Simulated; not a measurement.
The cluster C₂₂⁻. Total charge -1; doublet. Geometry PBE-D4/def2-SVP.

| atom | x (Å) | y (Å) | z (Å) |
| --- | --- | --- | --- |
| C1 | -1.440 | -8.151 | 1.493 |
| C2 | 1.650 | 9.425 | -1.717 |
| C3 | 1.437 | 8.152 | -1.491 |
| C4 | -1.210 | -6.913 | 1.263 |
| C5 | -0.978 | -5.646 | 1.026 |
| C6 | -0.752 | -4.406 | 0.795 |
| C7 | -0.523 | -3.139 | 0.560 |
| C8 | -2.149 | -11.931 | 2.201 |
| C9 | -1.909 | -10.653 | 1.962 |
| C10 | -0.076 | -0.630 | 0.099 |
| C11 | -1.677 | -9.418 | 1.730 |
| C12 | 2.068 | 11.952 | -2.165 |
| C13 | 0.139 | 0.613 | -0.129 |
| C14 | 1.855 | 10.667 | -1.938 |
| C15 | -2.380 | -13.184 | 2.434 |
| C16 | 2.278 | 13.211 | -2.385 |
| C17 | 0.359 | 1.882 | -0.360 |
| C18 | 1.010 | 5.638 | -1.041 |
| C19 | -0.300 | -1.898 | 0.332 |
| C20 | 1.227 | 6.909 | -1.268 |
| C21 | 0.794 | 4.395 | -0.816 |
| C22 | 0.575 | 3.125 | -0.586 |

Single mean-field runs in def2-TZVP are fitted with def2-universal-jkfit. At PBE-D4/def2-SVP the gap within one spin of the charge -1 doublet nearly closes, so an electron or hole may be smeared out by delocalisation error. At PBE0-D4/def2-SVP, PBE0-D4/def2-TZVP, CAM-B3LYP-D4/def2-TZVP the charge -1 doublet is spin-contaminated (final ⟨S²⟩ up to 2.19, 0.75 for a pure state). Another isomer (doublet) lies 1.49 eV lower at PBE0-D4/def2-TZVP; other spin states weren't run for this one.

**Question.** Estimate the α-spin orbital energies around the gap (eV) with PBE-D4/def2-SVP, r2SCAN-D4/def2-TZVP, PBE0-D4/def2-SVP, PBE0-D4/def2-TZVP, CAM-B3LYP-D4/def2-TZVP.

**Answer.** 
```csv
orbital,PBE-D4/def2-SVP,r2SCAN-D4/def2-TZVP,PBE0-D4/def2-SVP,PBE0-D4/def2-TZVP,CAM-B3LYP-D4/def2-TZVP
HOMO−9,-5.43,-5.79,-6.59,-6.64,-7.92
HOMO−8,-5.33,-5.67,-6.49,-6.53,-7.83
HOMO−7,-4.74,-5.06,-5.84,-6.05,-7.75
HOMO−6,-4.63,-4.93,-5.76,-5.91,-7.01
HOMO−5,-4.06,-4.77,-5.70,-5.80,-6.92
HOMO−4,-4.06,-4.77,-5.65,-5.69,-6.81
HOMO−3,-3.99,-4.28,-4.87,-4.92,-6.06
HOMO−2,-3.88,-4.13,-4.74,-4.79,-5.96
HOMO−1,-3.35,-3.62,-4.10,-4.17,-4.91
HOMO,-3.22,-3.45,-3.98,-4.03,-4.87
LUMO,-2.34,-2.50,-2.08,-2.13,-1.29
LUMO+1,-2.23,-2.37,-1.95,-1.99,-1.09
LUMO+2,-1.35,-1.45,-0.88,-0.94,0.02
LUMO+3,-1.25,-1.32,-0.76,-0.82,0.15
LUMO+4,-0.32,-0.35,0.35,0.28,1.35
LUMO+5,-0.21,-0.22,0.46,0.40,1.47
β HOMO,-3.18,-3.39,-3.93,-3.98,-5.04
β LUMO,-3.14,-3.24,-2.91,-2.94,-2.24
```

Wall time of the runs with 22 atoms in the input: PBE-D4/def2-SVP single point, 21 s; PBE0-D4/def2-SVP single point, 21 s; r2SCAN-D4/def2-TZVP single point, 46 s; PBE0-D4/def2-TZVP single point, 50 s; CAM-B3LYP-D4/def2-TZVP single point, 55 s. They ran on one NVIDIA H100 GPU, with 2 threads of AMD EPYC 7R13. Launch command: `dft run in.yaml --threads 2 --pin off --events-out ev --progress --plain --max-ram 32768MiB --backend cuda --devices 0, --max-vram 18GiB`. This isn't a like-for-like benchmark. The hosts and some GPUs were shared, so the times are rough. The program was a development build.
